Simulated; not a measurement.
Reactions of GaH$_{2}$I, SMILES `[GaH2][I]`.

Isolated molecules relaxed with PBE0-D4/def2-TZVP; ΔE leaves out vibrations. CBS: MP2 limit from def2 TZ/QZ plus the TZ coupled-cluster correction, frozen cores. This one scheme is used for every species, atoms too. Functionals use def2-TZVPP. B3LYP here is the variant with VWN-RPA as its local correlation; programs differ in this. No spin–orbit coupling; open shells (•) take unrestricted orbitals. Spin–orbit coupling would lower the free atoms: clearly for Ga; strongly for I. Elements past krypton have def2 core potentials. For Ga, Ge, I, In, Se outer-core shells are correlated without core-valence functions, so the limit isn't a true one: a few kJ/mol of doubt a bond, and 10 to 20 or more in all where bonds break to atoms. Scalar relativity is left out up to krypton. One conformer a species, not always the lowest. Close contacts that the SMILES don't draw, and that count in the energies: Ga···O 2.22 Å in `CO[CH2][AlH][GaH2]`; Ga···S 2.53 Å in `S[PH][GaH2]`.

```tsv
reaction	CCSD(T)/CBS(def2) (eV)
`[GaH2][I]` + `N#CO` → `N#C[O][GaH2]` + HI	?
`[GaH2][I]` + `C[CH](Cl)[GeH3]` → `[GaH2][GeH3]` + `CC(Cl)I`	1.40
`[GaH2][I]` + `C=C(F)[SiH2]N` → `N[SiH2][GaH2]` + `C=C(F)I`	2.00
`[GaH2][I]` + `CO[CH2][AlH][CH3]` → `CO[CH2][AlH][GaH2]` + `CI`	1.41
`[GaH2][I]` + `[CH3][In]([Cl])[I]` → `[I][GaH][I]` + `[CH3][InH][Cl]`	0.18
`[GaH2][I]` + `CCN` → `CC[NH][GaH2]` + HI	0.85
`[GaH2][I]` + HCl → `[Cl][GaH2]` + HI	0.15
`[GaH2][I]` + `PS` → `S[PH][GaH2]` + HI	?
`[GaH2][I]` + H₂Se → `[GaH2][SeH]` + HI	0.25
`[GaH2][I]` → Ga• + 2 H• + I•	?
```

(1) Fill in the missing values. (An estimate is asked.)

Largest T1 diagnostic: 0.015, for `N#C[O][GaH2]`.

Results:

(1) Computed: `[GaH2][I]` + `N#CO` → `N#C[O][GaH2]` + HI: +0.41 eV; `[GaH2][I]` + `PS` → `S[PH][GaH2]` + HI: +0.81 eV; `[GaH2][I]` → Ga• + 2 H• + I•: +8.78 eV.

Wall-clock times of runs on species here (2 to 14 atoms): PBE0-D4/def2-TZVPP single point (24 runs), 0.2 to 6 s each on 2 to 4 threads, plus one NVIDIA H100 GPU for one of the runs; PBE0-D4/def2-TZVP vibrational analysis (22 runs), 1.5 s to 5.7 min each on 2 to 4 threads, plus one NVIDIA H100 GPU for one of the runs. They ran on various AMD EPYC, Arm Neoverse and Intel Xeon processors (where recorded). Some hosts and some GPUs were shared, and the program was a development build.
